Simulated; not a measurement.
This geometry of C2HFTe (5 atoms, charge 0, multiplicity 1) is a first-order saddle point.

All numbers below come from RKS PBE0-D4/def2-SVP.

```xyz
5
Properties=species:S:1:pos:R:3
F 1.720 -1.008 1.213
C 0.718 -0.603 0.547
C -0.223 -0.160 -0.097
Te -1.861 0.540 -1.197
H -0.304 1.157 -0.507
```

(1) Which two structures does it join? (They come from a converged band through this point; their orientation in space is the band's.)

(2) How far does it lie above each of them?

Results:

(1) Bonds formed: C3–H5.

Image 0:

```xyz
5
Properties=species:S:1:pos:R:3
F 1.795 -1.353 1.350
C 0.855 -0.818 0.682
C -0.036 -0.301 0.046
Te -1.604 0.432 -1.025
H -0.960 1.968 -1.095
```

Image 6:

```xyz
5
Properties=species:S:1:pos:R:3
F 1.682 -1.016 1.194
C 0.715 -0.551 0.530
C -0.197 -0.028 -0.119
Te -1.958 0.421 -1.217
H -0.193 1.100 -0.430
```

(2) 31.9 kcal/mol above the first and 1.3 kcal/mol above the second. This is the barrier of this one path; another mechanism may lie lower.

The run took 2.5 min on 1 thread of Arm Neoverse V1, with other jobs on the host, peak memory 0.28 GiB.
